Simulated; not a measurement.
Input:

```yaml
crystal:
  periodic: [false, false, false]
  atoms:
    - { symbol: B, position_ang: [-0.011681, -1.126916, 0.759022] }
    - { symbol: C, position_ang: [-0.568178, 0.25644, 0.454956] }
    - { symbol: C, position_ang: [0.382791, 0.755827, -0.59266] }
    - { symbol: As, position_ang: [-0.403682, -0.945251, -1.200165] }
    - { symbol: H, position_ang: [0.093719, 1.635627, -1.175433] }
    - { symbol: H, position_ang: [1.446413, 0.751129, -0.323245] }
    - { symbol: H, position_ang: [0.509293, -2.154474, 1.295996] }
    - { symbol: H, position_ang: [-1.448674, 0.827618, 0.781528] }
basis:
  gaussian: { orbitals: def2-SVP }
hamiltonian:
  xc: pbe0
  dispersion: d4
neb:
  order_check: false
  images: 9
  f_tol: 0.05
  max_iterations: 29
  final_atoms:
    - { symbol: B, position_ang: [-0.40288025, -1.29174671, 0.38511166] }
    - { symbol: C, position_ang: [-0.24604336, 0.20255205, 0.54945058] }
    - { symbol: C, position_ang: [0.19168743, 0.84311088, -0.69213521] }
    - { symbol: As, position_ang: [1.31192714, -0.83902716, -0.4411654] }
    - { symbol: H, position_ang: [-0.44917412, 0.75535285, -1.57227407] }
    - { symbol: H, position_ang: [0.72123074, 1.8033415, -0.63337886] }
    - { symbol: H, position_ang: [-0.96022502, -2.21741716, 0.90122885] }
    - { symbol: H, position_ang: [-0.16652156, 0.74383376, 1.50316146] }
  initial_path:
    images:
      - { positions_ang: [[-0.011681, -1.126916, 0.759022], [-0.568178, 0.25644, 0.454956], [0.382791, 0.755827, -0.59266], [-0.403682, -0.945251, -1.200165], [0.093719, 1.635627, -1.175433], [1.446413, 0.751129, -0.323245], [0.509293, -2.154474, 1.295996], [-1.448674, 0.827618, 0.781528]] }
      - { positions_ang: [[-0.2705801, -0.42306082, 0.59396516], [-0.59012253, 0.45403488, 0.35803244], [0.38976246, 0.66623699, -0.52415881], [-0.34504242, -1.05724652, -0.87245507], [0.20209098, 1.34825333, -1.20429973], [1.42344495, 0.72690189, -0.20672227], [0.5616251, -2.17671881, 0.93297681], [-1.37117743, 0.46159905, 0.92266048]] }
      - { positions_ang: [[-0.52947921, 0.28079437, 0.42890832], [-0.61206707, 0.65162977, 0.26110888], [0.39673392, 0.57664698, -0.45565762], [-0.28640284, -1.16924204, -0.54474514], [0.31046296, 1.06087966, -1.23316646], [1.4004769, 0.70267478, -0.09019954], [0.6139572, -2.19896361, 0.56995761], [-1.29368086, 0.0955801, 1.06379295]] }
      - { positions_ang: [[-0.78837831, 0.98464955, 0.26385148], [-0.6340116, 0.84922465, 0.16418531], [0.40370538, 0.48705697, -0.38715643], [-0.22776326, -1.28123757, -0.21703521], [0.41883493, 0.77350599, -1.26203318], [1.37750886, 0.67844767, 0.02632319], [0.6662893, -2.22120842, 0.20693842], [-1.21618429, -0.27043884, 1.20492543]] }
      - { positions_ang: [[-1.04727742, 1.68850474, 0.09879463], [-0.65595613, 1.04681954, 0.06726175], [0.41067684, 0.39746695, -0.31865524], [-0.16912368, -1.39323309, 0.11067472], [0.52720691, 0.48613232, -1.29089991], [1.35454081, 0.65422056, 0.14284592], [0.7186214, -2.24345322, -0.15608078], [-1.13868772, -0.63645779, 1.34605791]] }
      - { positions_ang: [[-1.30617652, 2.39235992, -0.06626221], [-0.67790067, 1.24441442, -0.02966181], [0.41764829, 0.30787694, -0.25015405], [-0.1104841, -1.50522861, 0.43838465], [0.63557889, 0.19875865, -1.31976664], [1.33157276, 0.62999344, 0.25936865], [0.7709535, -2.26569803, -0.51909997], [-1.06119116, -1.00247674, 1.48719039]] }
      - { positions_ang: [[-1.12551727, 1.6555386, 0.02401257], [-0.59152921, 1.03604195, 0.08616067], [0.37245612, 0.41492373, -0.33855028], [0.17399815, -1.37198832, 0.26247464], [0.41862829, 0.31007749, -1.37026813], [1.20950436, 0.86466305, 0.08081914], [0.4247178, -2.25604186, -0.23503421], [-0.88225724, -0.65321464, 1.4903846]] }
      - { positions_ang: [[-0.94485801, 0.91871727, 0.11428734], [-0.50515775, 0.82766947, 0.20198315], [0.32726395, 0.52197052, -0.42694652], [0.4584804, -1.23874803, 0.08656463], [0.20167769, 0.42139633, -1.42076961], [1.08743595, 1.09933267, -0.09773036], [0.07848209, -2.24638568, 0.04903156], [-0.70332332, -0.30395254, 1.49357882]] }
      - { positions_ang: [[-0.76419876, 0.18189594, 0.20456211], [-0.41878629, 0.619297, 0.31780562], [0.28207177, 0.6290173, -0.51534275], [0.74296264, -1.10550774, -0.08934538], [-0.01527291, 0.53271517, -1.4712711], [0.96536755, 1.33400228, -0.27627986], [-0.26775361, -2.23672951, 0.33309732], [-0.5243894, 0.04530956, 1.49677303]] }
      - { positions_ang: [[-0.5835395, -0.55492538, 0.29483688], [-0.33241482, 0.41092452, 0.4336281], [0.2368796, 0.73606409, -0.60373898], [1.02744489, -0.97226745, -0.26525539], [-0.23222351, 0.64403401, -1.52177259], [0.84329914, 1.56867189, -0.45482936], [-0.61398931, -2.22707333, 0.61716308], [-0.34545548, 0.39457166, 1.49996725]] }
      - { positions_ang: [[-0.40288025, -1.29174671, 0.38511166], [-0.24604336, 0.20255205, 0.54945058], [0.19168743, 0.84311088, -0.69213521], [1.31192714, -0.83902716, -0.4411654], [-0.44917412, 0.75535285, -1.57227407], [0.72123074, 1.8033415, -0.63337886], [-0.96022502, -2.21741716, 0.90122885], [-0.16652156, 0.74383376, 1.50316146]] }
```

Launched with:

```bash
$ dft run input.yaml --threads 1 --pin off --max-ram 2048MiB --backend cpu --events-out ev --progress --plain --runs-dir out
```

Hardware: 1 thread of Arm Neoverse N1, on a shared host.

Roughly how long does this run take, and how much memory?

30 min, with a peak of 0.23 GiB, for 29 band iterations.
